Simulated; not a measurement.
Reactions of C2H8O2Si2 (`C=C[SiH2][SiH](O)O`).

Calculated with an electronic-structure code (gas phase, PBE0-D4/def2-TZVP geometries, no zero-point term in ΔE). CCSD(T)/CBS adds triple-zeta CCSD(T) − MP2 to the extrapolated MP2 energy (def2 sets, frozen cores). This one scheme is used for every species. For Ge outer-core shells are correlated without core-valence functions, which leaves a few kJ/mol of doubt a bond. Scalar relativity is left out up to krypton. Each species was taken in one conformer, which may not be the lowest.

```json
{"reaction": "`C=C[SiH2][SiH](O)O` + `C#C[SiH3]` → `O[SiH](O)C#C[SiH3]` + `C=C[SiH3]`", "HF/CBS(def2) (eV)": "-0.76"}
{"reaction": "`C=C[SiH2][SiH](O)O` + dichlorosilane → `C=C[SiH](Cl)Cl` + `O[SiH](O)[SiH3]`", "HF/CBS(def2) (eV)": "-0.16"}
{"reaction": "`C=C[SiH2][SiH](O)O` + `CS[SiH](Cl)Cl` → `C=C[SiH2]S[SiH](Cl)Cl` + `C[SiH](O)O`", "HF/CBS(def2) (eV)": "-1.49"}
{"reaction": "`C=C[SiH2][SiH](O)O` + acetic acid → `C=COC(C)=O` + `O[SiH](O)[SiH3]`", "HF/CBS(def2) (eV)": "0.54"}
{"reaction": "`C=C[SiH2][SiH](O)O` + `O[SiH](F)S` → `O[SiH](O)S[SiH](O)F` + `C=C[SiH3]`", "HF/CBS(def2) (eV)": "-0.99"}
{"reaction": "`C=C[SiH2][SiH](O)O` + `O[SiH2]C[SiH2]S` → `O[SiH2]C[SiH](O)O` + `C=C[SiH2][SiH2]S`", "HF/CBS(def2) (eV)": "-0.23"}
{"reaction": "`C=C[SiH2][SiH](O)O` + `O[SiH2]C[SiH](O)Cl` → `O[SiH](O)C[SiH](O)Cl` + `C=C[SiH2][SiH2]O`", "HF/CBS(def2) (eV)": "-0.17"}
{"reaction": "`C=C[SiH2][SiH](O)O` + `[AlH2][S][SiH3]` → `C=C[SiH2][S][AlH2]` + `O[SiH](O)[SiH3]`", "HF/CBS(def2) (eV)": "-0.06"}
{"reaction": "`C=C[SiH2][SiH](O)O` + `[NH2][GeH3]` → `O[SiH](O)[NH][GeH3]` + `C=C[SiH3]`", "HF/CBS(def2) (eV)": "-1.24"}
{"reaction": "`C=C[SiH2][SiH](O)O` + `OBCl` → `C=C[SiH2]B(O)Cl` + `O[SiH2]O`", "HF/CBS(def2) (eV)": "0.14"}
```

Task: Give the CCSD(T)/CBS values in the same order. (Best estimate.)

Result: Computed: -0.57, -0.15, -1.50, 0.66, -0.98, -0.35, -0.18, -0.10, -1.03, 0.14 eV.

Largest T1 diagnostic: 0.015, for `CC(=O)O`.

Wall-clock times of runs on species here (5 to 14 atoms): PBE0-D4/def2-TZVP relaxation (27 runs), 4.9 s to 1.7 min each on 2 to 4 threads, plus one NVIDIA H100 GPU for 9 of the runs; PBE0-D4/def2-TZVP vibrational analysis (15 runs), 25 s to 8.4 min each on 2 to 4 threads, plus one NVIDIA H100 GPU for 2 of the runs. They ran on various AMD EPYC, Arm Neoverse and Intel Xeon processors (where recorded). Some hosts and some GPUs were shared, and the program was a development build.
